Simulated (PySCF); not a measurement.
A barrier at the coupled-cluster level

Start structure (CH3BF2, closed shell), relaxed at PBE0-D4/def2-TZVP:

```csv
atom,x (Å),y (Å),z (Å)
B1,0.4502,-0.4996,0.5395
F2,1.2808,-1.4230,0.0819
C3,-0.3689,0.4032,-0.4258
H4,0.3063,0.9516,-1.0893
F5,0.3673,-0.4014,1.8556
H6,-0.9942,-0.2153,-1.0764
H7,-1.0041,1.1164,0.0982
```

The step: CH₃BF₂ ([CH3][B]([F])[F]) → CH₂BF ([CH2][B][F]) + HF; bonds formed: F2–H4; bonds broken: B1–F2, C3–H4. Program: PySCF 2.14 with density fitting (its default auxiliary sets; JK sets also for MP2 and CCSD(T)). Basis: def2-TZVPP and def2-QZVPP. Cores are frozen in the correlated methods. Extrapolation: Hartree–Fock as exp(−7.88 √X), correlation as X^−2.97. Energies below are by CCSD(T) at an estimated basis limit (MP2 extrapolated from triple and quadruple zeta, plus CCSD(T) − MP2 in triple zeta).

What are the electronic barrier and the energy of the step, from the start structure to the end structure? (An estimate is asked for; the value comes from the calculation.)

By the calculation: Barrier 96.06 kcal/mol; step energy 87.11 kcal/mol (uphill); reverse barrier, their difference, 8.94 kcal/mol. Barrier and step energy count from the start structure, the reverse barrier from the end structure.

The saddle point: One imaginary mode of 457i cm⁻¹.
```csv
pair,start (Å),saddle (Å),end (Å)
F2–H4,2.82,1.02,0.95
B1–F2,1.32,1.77,3.17
C3–H4,1.09,1.78,1.96
```

Zero-point energy (harmonic, PBE0-D4): ZPE is 28.89 kcal/mol at the start and 25.44 kcal/mol at the saddle, so the barrier goes from 96.06 to 92.60 kcal/mol.

No T1 diagnostic of these runs exceeds 0.014.

Labels in which every atom is bracketed show which atoms are joined, not bond orders.

For scale, one of the runs: CCSD(T)/def2-TZVPP, 166 basis functions, launched by `OMP_NUM_THREADS=4 python run.py`. Time: 2.6 min of wall clock on 4 CPU threads of a Oxide Virtual Turin-like; the host was shared. Peak host memory: 1.6 GiB.
